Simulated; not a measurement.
Reactions of `C[SiH](F)C=N`.

Program: an electronic-structure code. Geometries: PBE0-D4/def2-TZVP. ΔE: electronic, gas phase. CCSD(T)/CBS adds triple-zeta CCSD(T) − MP2 to the extrapolated MP2 energy (def2 sets, frozen cores). This one scheme is used for every species. def2 core potentials past Kr. For In outer-core shells are correlated without core-valence functions, which leaves a few kJ/mol of doubt a bond. Each species was taken in one conformer, which may not be the lowest.

(1) Order these by ΔE at CCSD(T)/CBS, lowest first. (An estimate is asked.)
A. `C[SiH](F)C=N` + `C[NH][InH][OH]` → `C[N](C)[InH][OH]` + `N=C[SiH2]F`
B. `C[SiH](F)C=N` + `CC(O)F` → `CC(F)OC=N` + `C[SiH2]F`
C. `C[SiH](F)C=N` + `N=C=O` → `C[SiH](F)N=C=O` + `C=N`
D. `C[SiH](F)C=N` → `N=CF` + `C[SiH]`
E. `C[SiH](F)C=N` + H₂S → `C[SiH](F)S` + `C=N`
F. `C[SiH](F)C=N` + `CC(C)S` → `CSC(C)C` + `N=C[SiH2]F`
G. `C[SiH](F)C=N` + H₂ → `C[SiH2]C=N` + H–F
H. `C[SiH](F)C=N` + `OCSP` → `C[SiH](F)P` + `N=CSCO`

Largest T1 diagnostic: 0.018, for `N=C=O`.

Results:

(1) C (-115.8 kJ/mol), E (-74.5 kJ/mol), H (-13.2 kJ/mol), B (+5.3 kJ/mol), F (+60.1 kJ/mol), A (+77.2 kJ/mol), G (+120.8 kJ/mol), D (+401.5 kJ/mol).

Wall-clock times of runs on species here: PBE0-D4/def2-TZVP vibrational analysis (19 runs), 0.15 s to 4.5 min each. They ran on 2 to 4 threads of various AMD EPYC, Arm Neoverse and Intel Xeon processors (where recorded), plus one NVIDIA H100 GPU for one of the runs. Some shared hosts and GPUs; development build.
